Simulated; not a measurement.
Results of a calculation; reference values are marked as such.
Species: Si+. Configuration: [Ne] 3s2 3p1.

Level of theory: scalar-relativistic Kohn-Sham, SCAN, spin-polarised, spherical densities, finite nucleus; open shells are filled with parallel spins first; meta-GGA in the generalised Kohn-Sham scheme; Fermi nuclear charge, rms radius 3.1224 fm (a radial shooting solver on a logarithmic mesh with Libxc functionals).

Energy parts (eV):
part                      energy
total                  -7883.548
kinetic                 7904.039
electron-nucleus      -18701.182
Hartree                 3474.087
exchange-correlation    -560.492

Orbitals (lengths in bohr, moments of r in powers of bohr; r(90%) holds 90 % of the orbital's charge):
| orbital | occ. | eigenvalue (eV) | <r> | <r^2> | r(90%) |
|---|---|---|---|---|---|
| 1s up | 1 | -1806.976 | 0.1113 | 0.01669 | 0.199 |
| 1s down | 1 | -1806.839 | 0.1113 | 0.01668 | 0.199 |
| 2s up | 1 | -153.1294 | 0.5651 | 0.3814 | 0.889 |
| 2s down | 1 | -153.0426 | 0.5653 | 0.3815 | 0.890 |
| 2p up | 3 | -107.3209 | 0.5358 | 0.3620 | 0.899 |
| 2p down | 3 | -107.1554 | 0.5359 | 0.3619 | 0.899 |
| 3s up | 1 | -20.0322 | 2.075 | 4.951 | 3.12 |
| 3s down | 1 | -18.5330 | 2.067 | 4.921 | 3.11 |
| 3p up | 1 | -12.1852 | 2.432 | 6.890 | 3.72 |

The highest occupied level is 3p up at -12.185 eV. For comparison, the ionisation energy in NIST's Atomic Spectra Database is 16.346 eV (measured). In exact Kohn-Sham theory the highest level is minus the ionisation energy, but local and semilocal functionals leave it too shallow, through self-interaction and a potential that decays too fast; potentials with the right tail come closer. Summed over all electrons, <r^2> = 19.73 bohr^2, which gives a Langevin (diamagnetic) susceptibility term of -15.6 x 10^-6 cm^3/mol.

Empty levels of this run are not shown, since the potential may be unsettled where no density lies.

Timing: the run behind this took 1.4 s of wall time on one thread (processor not recorded).
